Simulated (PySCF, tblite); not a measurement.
Isomers of C5H7OS (doublet state). Calculated harmonic vibrations of the isolated species, GFN2-xTB (tblite), most abundant isotopes, no scaling. Against measured fundamentals such values can be off by several per cent, at times by over 20. Modes of hydrogen on sulfur can be 10 to 20 % off. One conformer each. Open shells enter through the occupations alone, without spin polarisation, and single modes of such species can be off by tens of per cent.

Electronic energies: B3LYP/pcH-1 single points on the GFN2-xTB geometries (PySCF, gas phase).

```csv
SMILES,"electronic energy, lowest = 0 (kJ/mol)"
C[C@@H]1S[CH]CC1=O,0.0
CC(=S)[C@@H](C)[C]=O,50.1
SC[C@@H]1[CH]C=CO1,40.5
OCC1=CC[CH]S1,71.0
```

Q: How do GFN2-xTB zero-point energies change the relative energies?

A: 
| SMILES | ZPE (kJ/mol) | of it from modes above 1550 cm⁻¹ | electronic (kJ/mol) | with ZPE, lowest = 0 (kJ/mol) | lowest mode (cm⁻¹) | rings |
| --- | --- | --- | --- | --- | --- | --- |
| C[C@@H]1S[CH]CC1=O | 277.0 | 136.2 | 0.0 | 0.0 | 34 | 1 |
| SC[C@@H]1[CH]C=CO1 | 271.8 | 124.6 | 40.5 | 35.3 | 70 | 1 |
| CC(=S)[C@@H](C)[C]=O | 275.5 | 137.3 | 50.1 | 48.6 | 62 | 0 |
| OCC1=CC[CH]S1 | 274.8 | 137.4 | 71.0 | 68.8 | 47 | 1 |

The zero-point energies span 5.2 kJ/mol, from `SC[C@@H]1[CH]C=CO1` to `C[C@@H]1S[CH]CC1=O`. The order is unchanged.

Q: And how do the electronic energies of GFN2-xTB itself compare?

A: `C[C@@H]1S[CH]CC1=O` 0.0; `SC[C@@H]1[CH]C=CO1` 4.4; `CC(=S)[C@@H](C)[C]=O` 82.4; `OCC1=CC[CH]S1` 53.1 kJ/mol, lowest = 0. Against the energies above, taken from the same isomer `C[C@@H]1S[CH]CC1=O`, the largest difference is 36.1 kJ/mol.

Q: What do entropy and thermal enthalpy add at 298.15 K and 1 bar (rigid rotor, harmonic oscillator, one conformer each)?

A: 
| SMILES | point group | symmetry number | S (J/(mol K)) | H − H(0) (kJ/mol) | ZPE + H − H(0) − TS (kJ/mol) |
| --- | --- | --- | --- | --- | --- |
| C[C@@H]1S[CH]CC1=O | C1 | 1 | 370.1 | 22.59 | 189.2 |
| SC[C@@H]1[CH]C=CO1 | C1 | 1 | 360.2 | 21.63 | 186.1 |
| CC(=S)[C@@H](C)[C]=O | C1 | 1 | 384.3 | 25.01 | 185.9 |
| OCC1=CC[CH]S1 | C1 | 1 | 378.8 | 23.49 | 185.3 |

S holds R ln(2S + 1) for the spin.

Wall-clock times with 14 atoms in the input: PySCF (4 runs), 60 to 82 s each. They ran on one thread of Arm Neoverse V1 or Arm Neoverse V2. The times give a sense of scale. The hosts were shared, so the times are rough.
